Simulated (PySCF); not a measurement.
Isomers of C7H13OP.

All values: PBE0/pcSseg-1 (PySCF) at GFN2-xTB geometries, gas phase, one conformer each.

(1) Rank by the lowest Hirshfeld charge on any atom, highest value first.
A. `[O:1]=[P@:2]12[CH2:3][CH2:4][CH2:5][C@H:6]1[CH2:7][CH2:8][CH2:9]2` with O1–P2–C3–C4 -143°, P2–C3–C4–C5 39°, C3–C4–C5–C6 -49°, C4–C5–C6–C7 -80°
B. `[CH2:1]=[P@@:2]1([CH3:3])[CH:4]=[C:5]([O:6][CH3:7])[CH2:8][CH2:9]1` with C4–C5–O6–C7 -1°, C1–P2–C4–C5 153°, C4–C5–C8–C9 -16°, C5–C8–C9–P2 24°, C1–P2–C9–C8 -143°
C. `[CH3:1][O:2]/[CH:3]=[P:4]\[CH:5]1[CH2:6][CH2:7][CH2:8][CH2:9]1` with C1–O2–C3–P4 -177°, C3–P4–C5–C6 -79°, P4–C5–C6–C7 -161°, C5–C6–C7–C8 23°, C6–C7–C8–C9 2°, C7–C8–C9–C5 -27°
D. `[CH3:1]/[CH:2]=[CH:3]\[P:4]1[CH2:5][CH2:6][O:7][CH2:8][CH2:9]1` with C2–C3–P4–C5 -86°, C3–P4–C5–C6 -156°, P4–C5–C6–O7 66°, C5–C6–O7–C8 -66°, C6–O7–C8–C9 66°
E. `[CH3:1][C:2]#[C:3][P@@:4]([CH3:5])(=[O:6])[CH:7]([CH3:8])[CH3:9]` with C3–P4–C7–C8 -69°
F. `[CH3:1][CH2:2][C:3]1=[C:4]([O:5][CH3:6])[CH2:7][PH:8][CH2:9]1` with C1–C2–C3–C4 107°, C3–C4–O5–C6 171°, C3–C4–C7–P8 -16°, C4–C7–P8–C9 21°, C7–P8–C9–C3 -22°, C2–C3–C9–P8 -166°

(2) Rank by the highest IAO charge on any atom, lowest value first.
A. `[O:1]=[P@:2]12[CH2:3][CH2:4][CH2:5][C@H:6]1[CH2:7][CH2:8][CH2:9]2` with O1–P2–C3–C4 -143°, P2–C3–C4–C5 39°, C3–C4–C5–C6 -49°, C4–C5–C6–C7 -80°
B. `[CH3:1][CH2:2][C:3]1=[CH:4][CH2:5][CH2:6][P@:7]1([CH3:8])=[O:9]` with C1–C2–C3–C4 -134°, C3–C4–C5–C6 18°, C4–C5–C6–P7 -26°, C5–C6–P7–C8 -87°, C2–C3–P7–C6 164°
C. `[CH2:1]=[CH:2]/[P:3]=[C:4](/[O:5][CH3:6])[CH:7]([CH3:8])[CH3:9]` with C1–C2–P3–C4 180°, P3–C4–O5–C6 0°, P3–C4–C7–C8 119°
D. `[CH3:1][O:2]/[CH:3]=[P:4]\[CH:5]1[CH2:6][CH2:7][CH2:8][CH2:9]1` with C1–O2–C3–P4 -177°, C3–P4–C5–C6 -79°, P4–C5–C6–C7 -161°, C5–C6–C7–C8 23°, C6–C7–C8–C9 2°, C7–C8–C9–C5 -27°
E. `[CH3:1][CH2:2][C:3]1=[C:4]([O:5][CH3:6])[CH2:7][PH:8][CH2:9]1` with C1–C2–C3–C4 107°, C3–C4–O5–C6 171°, C3–C4–C7–P8 -16°, C4–C7–P8–C9 21°, C7–P8–C9–C3 -22°, C2–C3–C9–P8 -166°
F. `[CH3:1][C:2]#[C:3][P@@:4]([CH3:5])(=[O:6])[CH:7]([CH3:8])[CH3:9]` with C3–P4–C7–C8 -69°

(3) Rank by the highest Hirshfeld charge on any atom, highest value first.
A. `[CH2:1]=[P@@:2]1([CH3:3])[CH:4]=[C:5]([O:6][CH3:7])[CH2:8][CH2:9]1` with C4–C5–O6–C7 -1°, C1–P2–C4–C5 153°, C4–C5–C8–C9 -16°, C5–C8–C9–P2 24°, C1–P2–C9–C8 -143°
B. `[CH3:1]/[CH:2]=[CH:3]\[P:4]1[CH2:5][CH2:6][O:7][CH2:8][CH2:9]1` with C2–C3–P4–C5 -86°, C3–P4–C5–C6 -156°, P4–C5–C6–O7 66°, C5–C6–O7–C8 -66°, C6–O7–C8–C9 66°
C. `[CH3:1][CH2:2][C:3]1=[CH:4][CH2:5][CH2:6][P@:7]1([CH3:8])=[O:9]` with C1–C2–C3–C4 -134°, C3–C4–C5–C6 18°, C4–C5–C6–P7 -26°, C5–C6–P7–C8 -87°, C2–C3–P7–C6 164°
D. `[CH3:1][C:2]#[C:3][P@@H:4](=[O:5])[CH2:6][CH:7]([CH3:8])[CH3:9]` with C3–P4–C6–C7 -170°, P4–C6–C7–C8 -61°
E. `[CH3:1][CH2:2][C:3]1=[C:4]([O:5][CH3:6])[CH2:7][PH:8][CH2:9]1` with C1–C2–C3–C4 107°, C3–C4–O5–C6 171°, C3–C4–C7–P8 -16°, C4–C7–P8–C9 21°, C7–P8–C9–C3 -22°, C2–C3–C9–P8 -166°
F. `[CH3:1][C:2]#[C:3][P@@:4]([CH3:5])(=[O:6])[CH:7]([CH3:8])[CH3:9]` with C3–P4–C7–C8 -69°

Results:

(1) C (-0.082 e), F (-0.124 e), D (-0.148 e), B (-0.336 e), E (-0.397 e), A (-0.415 e).

(2) C (+0.195 e), D (+0.246 e), E (+0.342 e), A (+1.482 e), B (+1.505 e), F (+1.543 e).

(3) F (+0.442 e), C (+0.427 e), D (+0.415 e), A (+0.356 e), B (+0.146 e), E (+0.105 e).

All values together:

```
               SMILES  μ (D)  HOMO (eV)  LUMO (eV)  lowest IAO charge (e)  highest IAO charge (e)  lowest Hirshfeld charge (e)  highest Hirshfeld charge (e)
    C=C/P=C(/OC)C(C)C   0.98      -6.00      -1.03             -0.415 (C)              +0.195 (P)                   -0.121 (C)                    +0.055 (H)
 CC#C[P@@H](=O)CC(C)C   4.33      -7.62      -0.03             -0.914 (O)              +1.441 (P)                   -0.393 (O)                    +0.415 (P)
CC#C[P@@](C)(=O)C(C)C   4.49      -7.43       0.22             -0.918 (O)              +1.543 (P)                   -0.397 (O)                    +0.442 (P)
       CCC1=C(OC)CPC1   1.53      -5.89       0.67             -0.464 (C)              +0.342 (P)                   -0.124 (C)                    +0.105 (P)
       C/C=C\P1CCOCC1   1.28      -6.46      -0.07             -0.455 (C)              +0.469 (P)                   -0.148 (O)                    +0.146 (P)
   CCC1=CCC[P@]1(C)=O   4.18      -7.25      -0.26             -0.922 (O)              +1.505 (P)                   -0.411 (O)                    +0.427 (P)
   CC[P@]1(=O)CCC=C1C   4.37      -7.29      -0.20             -0.927 (O)              +1.501 (P)                   -0.415 (O)                    +0.422 (P)
      CC#CP(=O)(CC)CC   4.66      -7.37       0.16             -0.920 (O)              +1.545 (P)                   -0.401 (O)                    +0.439 (P)
 C=C[P@@H](=O)C1CCCC1   3.68      -7.58      -0.55             -0.924 (O)              +1.403 (P)                   -0.389 (O)                    +0.405 (P)
O=[P@]12CCC[C@H]1CCC2   4.26      -7.18       1.09             -0.913 (O)              +1.482 (P)                   -0.415 (O)                    +0.429 (P)
C=[P@@]1(C)C=C(OC)CC1   3.37      -5.05       0.16             -0.916 (C)              +1.186 (P)                   -0.336 (C)                    +0.356 (P)
       CO/C=P\C1CCCC1   2.73      -6.19      -0.87             -0.307 (O)              +0.246 (P)                   -0.082 (O)                    +0.058 (H)
```

Conformers: `[CH2:1]=[CH:2]/[P:3]=[C:4](/[O:5][CH3:6])[CH:7]([CH3:8])[CH3:9]` with C1–C2–P3–C4 180°, P3–C4–O5–C6 0°, P3–C4–C7–C8 119°; `[CH3:1][C:2]#[C:3][P@@H:4](=[O:5])[CH2:6][CH:7]([CH3:8])[CH3:9]` with C3–P4–C6–C7 -170°, P4–C6–C7–C8 -61°; `[CH3:1][C:2]#[C:3][P@@:4]([CH3:5])(=[O:6])[CH:7]([CH3:8])[CH3:9]` with C3–P4–C7–C8 -69°; `[CH3:1][CH2:2][C:3]1=[C:4]([O:5][CH3:6])[CH2:7][PH:8][CH2:9]1` with C1–C2–C3–C4 107°, C3–C4–O5–C6 171°, C3–C4–C7–P8 -16°, C4–C7–P8–C9 21°, C7–P8–C9–C3 -22°, C2–C3–C9–P8 -166°; `[CH3:1]/[CH:2]=[CH:3]\[P:4]1[CH2:5][CH2:6][O:7][CH2:8][CH2:9]1` with C2–C3–P4–C5 -86°, C3–P4–C5–C6 -156°, P4–C5–C6–O7 66°, C5–C6–O7–C8 -66°, C6–O7–C8–C9 66°; `[CH3:1][CH2:2][C:3]1=[CH:4][CH2:5][CH2:6][P@:7]1([CH3:8])=[O:9]` with C1–C2–C3–C4 -134°, C3–C4–C5–C6 18°, C4–C5–C6–P7 -26°, C5–C6–P7–C8 -87°, C2–C3–P7–C6 164°; `[CH3:1][CH2:2][P@:3]1(=[O:4])[CH2:5][CH2:6][CH:7]=[C:8]1[CH3:9]` with C1–C2–P3–O4 -179°, C2–P3–C5–C6 -95°, P3–C5–C6–C7 -18°, C5–C6–C7–C8 14°, C2–P3–C8–C7 103°; `[CH3:1][C:2]#[C:3][P:4](=[O:5])([CH2:6][CH3:7])[CH2:8][CH3:9]` with C3–P4–C6–C7 51°, C3–P4–C8–C9 72°; `[CH2:1]=[CH:2][P@@H:3](=[O:4])[CH:5]1[CH2:6][CH2:7][CH2:8][CH2:9]1` with C1–C2–P3–O4 -2°, C2–P3–C5–C6 -167°, P3–C5–C6–C7 -77°, C5–C6–C7–C8 -40°, C6–C7–C8–C9 25°, C7–C8–C9–C5 1°; `[O:1]=[P@:2]12[CH2:3][CH2:4][CH2:5][C@H:6]1[CH2:7][CH2:8][CH2:9]2` with O1–P2–C3–C4 -143°, P2–C3–C4–C5 39°, C3–C4–C5–C6 -49°, C4–C5–C6–C7 -80°; `[CH2:1]=[P@@:2]1([CH3:3])[CH:4]=[C:5]([O:6][CH3:7])[CH2:8][CH2:9]1` with C4–C5–O6–C7 -1°, C1–P2–C4–C5 153°, C4–C5–C8–C9 -16°, C5–C8–C9–P2 24°, C1–P2–C9–C8 -143°; `[CH3:1][O:2]/[CH:3]=[P:4]\[CH:5]1[CH2:6][CH2:7][CH2:8][CH2:9]1` with C1–O2–C3–P4 -177°, C3–P4–C5–C6 -79°, P4–C5–C6–C7 -161°, C5–C6–C7–C8 23°, C6–C7–C8–C9 2°, C7–C8–C9–C5 -27°.

Timing: 12 timed runs behind this (PBE0/pcSseg-1 NMR shielding; inputs of 22 atoms) took 39 s to 3.3 min of wall time each (median 76 s), on one thread of various Arm Neoverse processors (where recorded). Some hosts were shared with other jobs, which can slow a run.
